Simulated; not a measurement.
The C3–H4 bond of CH6InN (SMILES [CH3][InH][NH2]) is stretched (multiplicity 1, the rest rigid).
Geometry at rest (charge 0, multiplicity 1):
```xyz
9

In    -0.198    -0.132    -0.173
H     -1.330    -1.070    -1.069
C      0.480     1.910    -0.403
H      0.954     2.040    -1.376
H      1.196     2.154     0.379
H     -0.365     2.596    -0.341
N      0.652    -1.129     1.379
H      1.335    -0.731     2.004
H      0.449    -2.085     1.623
```

Correlated levels freeze the cores. Filled d and f shells under p-block atoms count as core.

Codes used: the program with Gaussian orbitals. Values without a source in brackets are computed. In def2 rows elements past Kr take small-core potentials, without spin–orbit coupling.

FIC-MRCISD+Q on CASSCF(2,2)/def2-SVP, total energies (hartree):

| R (Å) | CASSCF | MRCISD | weight c² of the reference |
|---|---|---|---|
| 1.090 | -284.938607 | -285.303135 | 0.88662 |
| 1.907 | -284.838682 | -285.193638 | 0.88655 |
| 3.488 | -284.779868 | -285.129892 | 0.88739 |

Task: Add the Davidson correction (E_MRCISD − E_CASSCF)(1 − c²)/c² and give the energies above the first point at the three levels.

Result: 
Corrections (hartree): -0.046615, -0.045421, -0.044417. Above the first point (kcal/mol):
- R = 1.907 Å: CASSCF 62.7, MRCISD 68.7, with the correction 69.5
- R = 3.488 Å: CASSCF 99.6, MRCISD 108.7, with the correction 110.1
